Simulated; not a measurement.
The numbers below are computed, except where a source is named.
The fermium ion Fm+, configuration [Xe] 4f14 5d10 5f12 6s1.5 6p6 7s1 6d0.5 (fractional occupations, a model configuration).

Code: a radial shooting solver on a logarithmic mesh with Libxc functionals. Model: Dirac Kohn-Sham, PBE, spin-unpolarised, spherical densities, finite nucleus; open shells are shared between the two j in proportion to 2j + 1; Fermi nuclear charge, rms radius 5.89 fm (estimated from 0.836 A^(1/3) + 0.57 fm).

Energy parts (Ry):
| part | energy |
|---|---|
| total | -69759.5890 |
| kinetic | 89776.3350 |
| electron-nucleus | -184070.5346 |
| Hartree | 25655.8339 |
| exchange-correlation | -1121.2233 |

Orbitals (lengths in bohr, moments of r in powers of bohr; <r^-3> diverges for s and p1/2):
1s1/2: occ. 2; eigenvalue (Ry) -10447.56; <r> 0.01201; <r^4> 1.242e-07; <1/r> 143.4
2s1/2: occ. 2; eigenvalue (Ry) -2016.414; <r> 0.04948; <r^4> 0.00001609; <1/r> 37.02
2p1/2: occ. 2; eigenvalue (Ry) -1953.214; <r> 0.03950; <r^4> 8.904e-06; <1/r> 37.10
2p3/2: occ. 4; eigenvalue (Ry) -1523.524; <r> 0.05089; <r^4> 0.00001968; <1/r> 25.12; <r^-3> 48060
3s1/2: occ. 2; eigenvalue (Ry) -522.5519; <r> 0.1294; <r^4> 0.0005712; <1/r> 13.32
3p1/2: occ. 2; eigenvalue (Ry) -492.9318; <r> 0.1208; <r^4> 0.0004749; <1/r> 13.26
3p3/2: occ. 4; eigenvalue (Ry) -391.7841; <r> 0.1412; <r^4> 0.0008436; <1/r> 10.07; <r^-3> 12370
3d3/2: occ. 4; eigenvalue (Ry) -345.0779; <r> 0.1211; <r^4> 0.0005220; <1/r> 9.977; <r^-3> 2221
3d5/2: occ. 6; eigenvalue (Ry) -325.6411; <r> 0.1270; <r^4> 0.0006113; <1/r> 9.396; <r^-3> 1620
4s1/2: occ. 2; eigenvalue (Ry) -139.7172; <r> 0.2792; <r^4> 0.01112; <1/r> 5.717
4p1/2: occ. 2; eigenvalue (Ry) -125.8738; <r> 0.2760; <r^4> 0.01105; <1/r> 5.613
4p3/2: occ. 4; eigenvalue (Ry) -98.41803; <r> 0.3147; <r^4> 0.01837; <1/r> 4.524; <r^-3> 3419
4d3/2: occ. 4; eigenvalue (Ry) -76.53570; <r> 0.3084; <r^4> 0.01836; <1/r> 4.352; <r^-3> 586.6
4d5/2: occ. 6; eigenvalue (Ry) -71.66050; <r> 0.3195; <r^4> 0.02098; <1/r> 4.147; <r^-3> 414.9
4f5/2: occ. 6; eigenvalue (Ry) -42.82453; <r> 0.3022; <r^4> 0.01953; <1/r> 3.908; <r^-3> 107.6
4f7/2: occ. 8; eigenvalue (Ry) -41.47057; <r> 0.3075; <r^4> 0.02081; <1/r> 3.832; <r^-3> 99.50
5s1/2: occ. 2; eigenvalue (Ry) -32.51389; <r> 0.5677; <r^4> 0.1815; <1/r> 2.595
5p1/2: occ. 2; eigenvalue (Ry) -26.78270; <r> 0.5844; <r^4> 0.2092; <1/r> 2.484
5p3/2: occ. 4; eigenvalue (Ry) -19.67916; <r> 0.6659; <r^4> 0.3529; <1/r> 2.066; <r^-3> 878.7
5d3/2: occ. 4; eigenvalue (Ry) -11.28179; <r> 0.7280; <r^4> 0.5444; <1/r> 1.847; <r^-3> 129.2
5d5/2: occ. 6; eigenvalue (Ry) -10.23128; <r> 0.7559; <r^4> 0.6348; <1/r> 1.764; <r^-3> 89.54
6s1/2: occ. 1.5; eigenvalue (Ry) -5.01617; <r> 1.252; <r^4> 4.450; <1/r> 1.078
6p1/2: occ. 2; eigenvalue (Ry) -3.30662; <r> 1.393; <r^4> 7.204; <1/r> 0.9563
6p3/2: occ. 4; eigenvalue (Ry) -2.21004; <r> 1.671; <r^4> 15.32; <1/r> 0.7720; <r^-3> 124.4
5f5/2: occ. 5.14286; eigenvalue (Ry) -1.09025; <r> 1.083; <r^4> 4.709; <1/r> 1.241; <r^-3> 12.32
5f7/2: occ. 6.85714; eigenvalue (Ry) -0.94368; <r> 1.124; <r^4> 5.800; <1/r> 1.199; <r^-3> 10.95
7s1/2: occ. 1; eigenvalue (Ry) -0.73943; <r> 3.426; <r^4> 262.6; <1/r> 0.3659
6d3/2: occ. 0.2; eigenvalue (Ry) -0.54639; <r> 2.766; <r^4> 156.4; <1/r> 0.4658; <r^-3> 6.728
6d5/2: occ. 0.3; eigenvalue (Ry) -0.49506; <r> 2.972; <r^4> 207.7; <1/r> 0.4318; <r^-3> 4.189
7p1/2: occ. 0; eigenvalue (Ry) -0.46615; <r> 4.279; <r^4> 654.6; <1/r> 0.2898
7p3/2: occ. 0; eigenvalue (Ry) -0.37791; <r> 5.010; <r^4> 1191; <1/r> 0.2460; <r^-3> 10.71

The highest occupied level is 6d5/2 at -6.736 eV. Summed over all electrons, <r^2> = 69.62 bohr^2, which gives a Langevin (diamagnetic) susceptibility term of -55.1 x 10^-6 cm^3/mol.

Timing: the run behind this took 0.33 s of wall time on one thread (processor not recorded).
